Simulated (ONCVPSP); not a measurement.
**Configuration tests for Np (Z = 93) (ONCV)**

```json
{"Element": "Np (Z = 93)", "Generator": "ONCVPSP 4.0.1", "Type": "optimised norm-conserving Vanderbilt (ONCV)", "Functional": "PBEsol", "Relativity": "scalar-relativistic", "Frozen core": "[Xe] 4f14 5d10", "Valence charge": "15", "Reference configuration": "5f4 6s2 6p6 6d1 7s1 (charge +1)", "Partial waves": "6s+7s: rc 2.35 bohr, ncon 4, nbas 7, qcut 4.4 1/bohr, 3 projectors, debl 1.5 Ha; 6p: rc 2.35 bohr, ncon 4, nbas 8, qcut 4.6 1/bohr, 2 projectors, debl 2.2 Ha; 6d: rc 3.20 bohr, ncon 4, nbas 8, qcut 6 1/bohr, 2 projectors, debl 2.9 Ha; 5f: rc 1.55 bohr, ncon 4, nbas 8, qcut 11.9 1/bohr, 1 projector", "Local potential": "polynomial inside 1.35 bohr (lpopt 5, dvloc0 2.5 Ha)", "Core correction": "Teter function fitted to the true core (icmod 2), fcfact 0.45"}
```

Energies are relative to the spin-unpolarised reference configuration 5f4 6s2 6p6 6d1 7s1; without spin polarisation the order of configurations can differ from experiment.

```json
{"valence configuration": "5f4 6s2 6p6 6d1 7s2", "charge": "0", "ΔE all-electron (eV)": "-6.856", "error AE − PS (meV)": "+3.3"}
{"valence configuration": "5f4 6s2 6p6 6d1 7s0", "charge": "+2", "ΔE all-electron (eV)": "12.237", "error AE − PS (meV)": "-7.3"}
{"valence configuration": "5f4 6s2 6p6 6d0 7s0", "charge": "+3", "ΔE all-electron (eV)": "30.553", "error AE − PS (meV)": "-19"}
{"valence configuration": "5f4 6s2 6p6 6d1.5 7s1.5", "charge": "0", "ΔE all-electron (eV)": "-5.813", "error AE − PS (meV)": "+2.4"}
```

Levels in the configuration 5f4 6s2 6p6 6d1 7s2:

| level | all-electron (eV) | pseudo (eV) |
| --- | --- | --- |
| 5f | -4.290 | -4.277 |
| 6s | -50.013 | -50.001 |
| 6p | -24.012 | -24.016 |
| 6d | -2.287 | -2.290 |
| 7s | -4.337 | -4.336 |

Note: no bound ghost flagged; GHOST(+) flagged for s at 59.0 eV, p at 77.9 eV.

The ONCVPSP run behind this took 6.1 s on one thread (processor not recorded).
